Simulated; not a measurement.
Reading a saddle point

A first-order saddle point of CH8ClNSi, closed shell, PBE0-D4/def2-TZVP, with one imaginary mode of 1437i cm⁻¹:

| atom | x (Å) | y (Å) | z (Å) |
| --- | --- | --- | --- |
| Si1 | -0.5028 | 0.7325 | 0.9594 |
| N2 | 0.5283 | -0.3844 | -0.1107 |
| C3 | -0.0077 | -0.8972 | -1.3697 |
| H4 | -1.7425 | -0.1147 | 0.9627 |
| H5 | -0.9158 | 1.9339 | 0.1979 |
| Cl6 | -0.2621 | 0.8314 | 3.0195 |
| H7 | 1.2166 | 0.6238 | 0.1380 |
| H8 | 1.1775 | 1.4543 | 0.8537 |
| H9 | 0.9484 | -1.1207 | 0.4503 |
| H10 | 0.7407 | -1.4941 | -1.8924 |
| H11 | -0.8985 | -1.5080 | -1.2007 |
| H12 | -0.2823 | -0.0570 | -2.0080 |

Program: an electronic-structure code. Basis: def2-TZVPP and def2-QZVPP. Cores are frozen in the correlated methods. Extrapolation: Hartree–Fock as exp(−7.88 √X), correlation as X^−2.97.

Which contacts change along the imaginary mode, and what lies on either side? (A judgement: the text doesn't fix the answer.)

By the calculation: The step is CH₆ClNSi ([CH3][NH][SiH2][Cl]) + H₂ → SiH₃Cl ([SiH3][Cl]) + CH₅N ([CH3][NH2]), with the molecules in contact on both sides. Shortening one way: Si1–H8, N2–H7; lengthening the same way: Si1–N2, H7–H8.
```json
{"pair": "Si1–H8", "one side (Å)": "4.74", "saddle (Å)": "1.83", "other side (Å)": "1.48"}
{"pair": "N2–H7", "one side (Å)": "4.06", "saddle (Å)": "1.25", "other side (Å)": "1.01"}
{"pair": "Si1–N2", "one side (Å)": "1.70", "saddle (Å)": "1.86", "other side (Å)": "2.28"}
{"pair": "H7–H8", "one side (Å)": "0.75", "saddle (Å)": "1.10", "other side (Å)": "2.66"}
```

Which side is lower, and how far does the saddle lie above each? (To be estimated.)

Computed: The side with Si1–N2, H7–H8 short is lower by 15.9 kJ/mol; the saddle lies 213.5 kJ/mol above it and 197.6 kJ/mol above the other (CCSD(T) at an estimated basis limit (MP2 extrapolated from triple and quadruple zeta, plus CCSD(T) − MP2 in triple zeta); electronic energies).

T1 diagnostic: at most 0.011.

Labels in which every atom is bracketed show which atoms are joined, not bond orders.

For scale, one of the runs: CCSD(T)/def2-TZVPP, 258 basis functions (an equivalent command: `dft run in.yaml --threads 4`). Time: 120 s of wall clock on 4 CPU threads; the host was shared. Peak host memory: 5.7 GiB.
